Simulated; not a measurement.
All-electron atom: Hs+ in [Rn] 5f14 6d(up 3, down 2) 7s2 (spins set by hand, not the high-spin state).

All-electron calculation, non-relativistic Kohn-Sham, r2SCAN, spin-polarised, spherical densities, point nucleus; meta-GGA in the generalised Kohn-Sham scheme; relativity is left out, which matters for an element this heavy. Program: a radial shooting solver on a logarithmic mesh with Libxc functionals.

Energy parts (eV):
| part | energy |
|---|---|
| total | -1022037.99 |
| kinetic | 1021864.68 |
| electron-nucleus | -2422703.47 |
| Hartree | 394219.49 |
| exchange-correlation | -15418.70 |

Orbitals (lengths in bohr, moments of r in powers of bohr; <r^-3> diverges for s and p1/2; r(max) is where P^2 peaks):
orbital,occ.,eigenvalue (eV),<1/r>,r(max),<r^-3>,<r^2>
1s down,1,-140280.4,107.4,0.009293,-,0.0002613
1s up,1,-140280.4,107.4,0.009293,-,0.0002613
2s up,1,-25184.82,25.66,0.05004,-,0.003964
2s down,1,-25184.76,25.66,0.05004,-,0.003964
2p up,3,-24488.91,25.70,0.03867,46400,0.002899
2p down,3,-24488.87,25.70,0.03867,46400,0.002899
3s up,1,-6717.001,10.26,0.1339,-,0.02330
3s down,1,-6716.988,10.26,0.1339,-,0.02330
3p up,3,-6365.142,10.22,0.1250,10880,0.02110
3p down,3,-6365.130,10.22,0.1250,10880,0.02110
3d up,5,-5708.080,10.19,0.09692,2012,0.01574
3d down,5,-5708.050,10.19,0.09692,2012,0.01574
4s up,1,-1863.999,4.807,0.2858,-,0.09877
4s down,1,-1863.985,4.807,0.2858,-,0.09876
4p up,3,-1691.764,4.734,0.2814,3049,0.09763
4p down,3,-1691.744,4.734,0.2814,3049,0.09763
4d up,5,-1368.748,4.601,0.2675,528.3,0.09338
4d down,5,-1368.714,4.601,0.2675,528.2,0.09338
4f up,7,-915.7787,4.412,0.2207,147.5,0.08060
4f down,7,-915.7428,4.412,0.2207,147.5,0.08060
5s up,1,-447.7379,2.333,0.5647,-,0.3843
5s down,1,-447.6692,2.333,0.5648,-,0.3844
5p up,3,-373.5583,2.248,0.5747,820.2,0.4071
5p down,3,-373.4922,2.248,0.5748,820.0,0.4071
5d up,5,-239.6749,2.067,0.5967,125.9,0.4667
5d down,5,-239.6059,2.067,0.5968,125.8,0.4667
6s up,1,-76.2571,1.019,1.168,-,1.799
6s down,1,-75.6577,1.023,1.166,-,1.789
5f up,7,-72.2252,1.699,0.6481,25.03,0.6777
5f down,7,-72.1025,1.701,0.6481,25.06,0.6758
6p up,3,-53.2215,0.9250,1.251,142.1,2.165
6p down,3,-52.5237,0.9283,1.249,143.5,2.154
6d up,3,-18.3020,0.6929,1.525,13.29,3.917
6d down,2,-17.5104,0.6915,1.520,13.29,3.970
7s up,1,-11.7594,0.3853,2.864,-,11.63
7s down,1,-11.5371,0.3774,2.900,-,11.99

The highest occupied level is 7s down at -11.537 eV. Virial ratio -V/T = 2.00017. The electron density at the nucleus is 9.14e+05 e/bohr^3. Summed over all electrons, <r^2> = 80.41 bohr^2, which gives a Langevin (diamagnetic) susceptibility term of -63.7 x 10^-6 cm^3/mol.

The run behind this took 0.29 s of wall time on one thread (processor not recorded).
